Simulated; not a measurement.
An input meant for InSn20H30, a doped nanocrystal cut from the lattice of tin (In on an inner site) (charge 0, quartet).

```yaml
crystal:
  periodic: [false, false, false]
  atoms:
    - {symbol: In, position_ang: [0.669255, 0.406781, 0.106955]}
    - {symbol: Sn, position_ang: [1.632679, -4.411505, -1.402610]}
    - {symbol: Sn, position_ang: [-2.109039, 2.167725, -4.156101]}
    - {symbol: Sn, position_ang: [1.045297, -1.166285, -4.804494]}
    - {symbol: Sn, position_ang: [-1.592083, -1.027987, -1.008706]}
    - {symbol: Sn, position_ang: [-1.689403, 1.776035, 1.124339]}
    - {symbol: Sn, position_ang: [1.846627, -1.361747, 1.921151]}
    - {symbol: Sn, position_ang: [1.872884, 2.113343, -1.748882]}
    - {symbol: Sn, position_ang: [-2.113825, -1.333897, 4.378729]}
    - {symbol: Sn, position_ang: [1.121285, 1.952004, 4.866657]}
    - {symbol: Xx, position_ang: [-3.530576, 0.428785, -2.455039]}
    - {symbol: Sn, position_ang: [-3.574699, 0.297470, 2.610723]}
    - {symbol: Sn, position_ang: [-0.177009, -2.753430, -2.808012]}
    - {symbol: Sn, position_ang: [-0.177761, -2.938104, 3.097008]}
    - {symbol: Sn, position_ang: [3.429288, -2.997047, 0.247374]}
    - {symbol: Sn, position_ang: [-0.862374, 0.495241, -6.055504]}
    - {symbol: Sn, position_ang: [-0.146389, 3.731399, -2.868236]}
    - {symbol: Sn, position_ang: [3.049877, 0.497464, -3.738043]}
    - {symbol: Sn, position_ang: [-0.030132, 3.432007, 2.756444]}
    - {symbol: Sn, position_ang: [3.102456, 0.173902, 3.924307]}
    - {symbol: Sn, position_ang: [-0.875115, 0.455463, 6.172987]}
    - {symbol: H, position_ang: [2.494816, -5.389130, -2.557051]}
    - {symbol: H, position_ang: [0.706834, -5.497262, -0.410912]}
    - {symbol: H, position_ang: [-3.227806, 3.219790, -4.982842]}
    - {symbol: H, position_ang: [1.730495, -2.256294, -5.982532]}
    - {symbol: H, position_ang: [-2.354622, -2.014317, 0.218812]}
    - {symbol: H, position_ang: [-2.457954, 2.779438, -0.082627]}
    - {symbol: H, position_ang: [3.099538, 3.142809, -1.057959]}
    - {symbol: H, position_ang: [-3.218768, -2.344549, 5.273892]}
    - {symbol: H, position_ang: [1.816316, 3.100604, 5.981333]}
    - {symbol: H, position_ang: [-4.473519, -0.669056, -3.424762]}
    - {symbol: H, position_ang: [-4.629197, 1.250652, -1.392073]}
    - {symbol: H, position_ang: [-4.603840, -0.592013, 1.535801]}
    - {symbol: H, position_ang: [-4.584383, 1.386385, 3.517976]}
    - {symbol: H, position_ang: [-1.363728, -3.785587, -3.581208]}
    - {symbol: H, position_ang: [-0.933813, -3.925655, 1.884031]}
    - {symbol: H, position_ang: [0.485222, -4.020290, 4.288763]}
    - {symbol: H, position_ang: [4.472393, -4.106806, 1.086114]}
    - {symbol: H, position_ang: [4.433310, -1.984442, -0.747828]}
    - {symbol: H, position_ang: [-2.055793, -0.469549, -6.871693]}
    - {symbol: H, position_ang: [-0.054368, 1.446796, -7.266324]}
    - {symbol: H, position_ang: [0.495486, 4.845259, -4.042378]}
    - {symbol: H, position_ang: [-0.880849, 4.691260, -1.616645]}
    - {symbol: H, position_ang: [3.749275, 1.429697, -5.027489]}
    - {symbol: H, position_ang: [4.320572, -0.460996, -3.042570]}
    - {symbol: H, position_ang: [1.213350, 4.031742, 1.695472]}
    - {symbol: H, position_ang: [-0.900767, 4.817083, 3.359508]}
    - {symbol: H, position_ang: [4.450262, 1.050773, 3.269860]}
    - {symbol: H, position_ang: [3.691670, -0.787950, 5.246941]}
    - {symbol: H, position_ang: [-2.072117, 1.527709, 6.833888]}
    - {symbol: H, position_ang: [-0.161058, -0.398620, 7.504756]}
basis:
  gaussian: {orbitals: def2-SVP, fitting: {mean_field: def2-universal-jkfit}}
magnetization: {spin_polarized: true, initial_magnetization: 3}
hamiltonian: {xc: {name: LC-wPBE}}
scf: {lower_state_search: full}
output: {forces: true}
```

```sh
$ dft run in.yaml --threads 4 --pin off --events-out ev --progress --plain --max-ram 66560MiB --backend cuda --devices 0, --max-vram 37GiB
```

Q: Predict how the program answers.

A: The program refused the input. An element symbol is wrong.
```
Error: YAML parse error: error: line 14 column 16: `Xx` is not an element symbol (H … Og, case-exact)
12 |     - {symbol: Sn, position_ang: [-2.113825, -1.333897, 4.378729]}
13 |     - {symbol: Sn, position_ang: [1.121285, 1.952004, 4.866657]}
14 |     - {symbol: Xx, position_ang: [-3.530576, 0.428785, -2.455039]}
15 |     - {symbol: Sn, position_ang: [-3.574699, 0.297470, 2.610723]}
16 |     - {symbol: Sn, position_ang: [-0.177009, -2.753430, -2.808012]}
```

Time and hardware: the run behind this (51 atoms in its input) lasted 0.05 s of wall time on one NVIDIA H100 GPU, with 4 threads of AMD EPYC 7R13. The host and GPU were shared with other jobs. The program was a development build.
